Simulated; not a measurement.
OsCO octafluoroporphyrin (C21H4F8N4OOs). The state is a singlet with charge 0. Geometry r2SCAN-D4/def2-SVP.

Cartesian coordinates in Å:
```
F -4.634 2.824 0.810
C -3.365 2.489 0.975
C -2.425 3.069 1.780
F -2.556 4.106 2.591
C -1.190 2.349 1.586
C 0.016 2.644 2.216
C 1.225 1.989 1.999
N 1.429 0.924 1.150
C 2.763 0.585 1.214
C 3.387 -0.432 0.497
C 2.769 -1.264 -0.433
N 1.436 -1.243 -0.781
C 1.238 -2.210 -1.743
C 0.032 -2.504 -2.373
C -1.177 -1.848 -2.156
N -1.394 -0.820 -1.266
C -2.715 -0.444 -1.372
C -3.338 0.573 -0.655
C -2.721 1.405 0.275
N -1.401 1.347 0.665
C -3.353 -1.267 -2.370
F -4.623 -1.148 -2.724
C -2.409 -2.129 -2.851
F -2.533 -3.054 -3.789
C 2.496 -2.862 -2.011
F 2.651 -3.829 -2.902
C 3.436 -2.282 -1.207
F 4.730 -2.545 -1.122
C 3.424 1.475 2.137
F 4.718 1.427 2.411
C 2.480 2.336 2.619
F 2.628 3.333 3.478
H 0.019 3.477 2.925
H 4.458 -0.574 0.660
H 0.041 -3.303 -3.119
H -4.398 0.750 -0.857
Os -0.029 -0.084 0.094
C -0.428 -1.251 1.400
O -0.688 -2.009 2.248
```

In the def2 sets Os takes a core potential; there is no spin–orbit coupling. Single mean-field runs in def2-SVP, def2-TZVP are fitted with def2-universal-jkfit. The restricted singlet is unstable towards broken spin symmetry in Hartree–Fock (as tested in another run); at PBE-D4/def2-SVP, PBE-D4/def2-TZVP, revPBE-D4/def2-TZVP, r2SCAN-D4/def2-TZVP and others this wasn't settled.

Estimate the orbital energies around the gap (eV) with PBE-D4/def2-SVP, PBE-D4/def2-TZVP, revPBE-D4/def2-TZVP, r2SCAN-D4/def2-TZVP, PBE0-D4/def2-SVP.


| orbital | PBE-D4/def2-SVP | PBE-D4/def2-TZVP | revPBE-D4/def2-TZVP | r2SCAN-D4/def2-TZVP | PBE0-D4/def2-SVP |
| --- | --- | --- | --- | --- | --- |
| HOMO−13 | -8.57 | -8.72 | -8.62 | -9.09 | -10.21 |
| HOMO−12 | -8.18 | -8.32 | -8.21 | -8.67 | -9.93 |
| HOMO−11 | -8.18 | -8.32 | -8.21 | -8.67 | -9.92 |
| HOMO−10 | -7.71 | -7.81 | -7.71 | -8.10 | -9.06 |
| HOMO−9 | -7.71 | -7.81 | -7.71 | -8.10 | -9.06 |
| HOMO−8 | -7.05 | -7.19 | -7.09 | -7.48 | -8.52 |
| HOMO−7 | -7.05 | -7.19 | -7.09 | -7.48 | -8.52 |
| HOMO−6 | -6.63 | -6.78 | -6.67 | -7.03 | -8.03 |
| HOMO−5 | -6.30 | -6.44 | -6.34 | -6.69 | -7.69 |
| HOMO−4 | -5.84 | -5.98 | -5.88 | -6.16 | -6.91 |
| HOMO−3 | -5.75 | -5.85 | -5.74 | -6.00 | -6.75 |
| HOMO−2 | -5.40 | -5.50 | -5.40 | -5.69 | -6.60 |
| HOMO−1 | -5.40 | -5.50 | -5.40 | -5.69 | -6.59 |
| HOMO | -5.33 | -5.38 | -5.28 | -5.65 | -6.59 |
| LUMO | -3.47 | -3.59 | -3.49 | -3.61 | -3.15 |
| LUMO+1 | -3.47 | -3.59 | -3.49 | -3.61 | -3.15 |
| LUMO+2 | -2.35 | -2.58 | -2.43 | -2.41 | -1.56 |
| LUMO+3 | -2.02 | -2.13 | -2.02 | -2.03 | -1.31 |
| LUMO+4 | -0.88 | -1.06 | -0.94 | -0.90 | -0.08 |
| LUMO+5 | -0.64 | -0.77 | -0.65 | -0.59 | 0.21 |

Wall times with 39 atoms in the input: PBE-D4/def2-SVP single point, 4.7 s; PBE0-D4/def2-SVP single point, 5 s; revPBE-D4/def2-TZVP single point, 8.5 s; r2SCAN-D4/def2-TZVP single point, 9.5 s; PBE-D4/def2-TZVP single point, 10 s. They ran on one NVIDIA H100 GPU, with 4 threads of AMD EPYC 7R13. Launch command: `dft run in.yaml --threads 4 --pin off --events-out ev --progress --plain --max-ram 46080MiB --backend cuda --devices 0, --max-vram 37GiB`. This isn't a like-for-like benchmark. The hosts and some GPUs were shared, and the program was a development build.
